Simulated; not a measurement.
Consider the redistribution: `CC[Si](F)(F)Cl` + `C[CH2][Sn][Cl]` → `F[Si](F)(Cl)Cl` + `C[CH2][Sn][CH2]C`.

Computed with an electronic-structure code on PBE0-D4/def2-TZVP structures; ΔE is electronic, products minus reactants. CCSD(T)/CBS is the MP2 limit (def2-TZVPP, def2-QZVPP) plus CCSD(T) − MP2 in def2-TZVPP, frozen cores. This one scheme is used for every species. DFT in def2-TZVPP. Elements past krypton have def2 core potentials. For Sn outer-core shells are correlated without core-valence functions, which leaves a few kJ/mol of doubt a bond. Each species was taken in one conformer, which may not be the lowest.

CCSD(T)/CBS gives +22.6 kcal/mol.

Question: Another level gave +24.2 kcal/mol. Which?
A. CCSD/def2-TZVPP
B. HF/def2-TZVPP
C. PBE0-D4/def2-TZVPP
D. CAM-B3LYP/def2-TZVPP

Answer: C. PBE0-D4 24.2, CAM-B3LYP 25.8, HF/def2-TZVPP 27.0, CCSD/def2-TZVPP 22.0 kcal/mol.

Question: What do rigid-rotor, harmonic-oscillator terms from PBE0-D4/def2-TZVP frequencies (298.15 K, 1 bar) make of the CCSD(T)/CBS value? (Estimate.)

Answer: The calculation gave: ΔZPE = -0.6 kcal/mol, ΔH = +22.0 kcal/mol, ΔS = -12 J/(mol·K), ΔG = +22.8 kcal/mol. Modes under 50 cm⁻¹ make the entropy rough.

Largest T1 diagnostic among the species: 0.013.

The D4 term adds −1.2 kcal/mol with B3LYP and −0.6 kcal/mol with PBE0; it sums over pairs of atoms, weighted by their polarisabilities, and B3LYP, whose exchange is more repulsive, gets the larger term. Leaving LDA and LC-ωPBE aside and taking each functional with its dispersion term where it has one, the values, not all of them listed here, spread over 2.3 kcal/mol, from PBE-QIDH to BHLYP-D4. LDA lies −1.3 kcal/mol from PBE without D4.

B3LYP here is the variant with VWN-RPA as its local correlation; programs differ in this.

CCSD(T)/CBS has its own doubt, a few kJ/mol and more with outer-core shells, so smaller differences from it don't rank the levels.

Wall-clock times of runs on species here (5 to 15 atoms): LC-wPBE/def2-TZVPP single point (3 runs), 2.5 to 2.8 s each on 2 to 4 threads, plus one NVIDIA H100 GPU for one of the runs; PBE0-D4/def2-TZVP vibrational analysis (3 runs), 19 s to 3.8 min each on 2 to 4 threads, plus one NVIDIA H100 GPU for one of the runs. They ran on AMD EPYC 7R13 or Arm Neoverse V1. The hosts and some GPUs were shared, so the times are rough. The program was a development build.
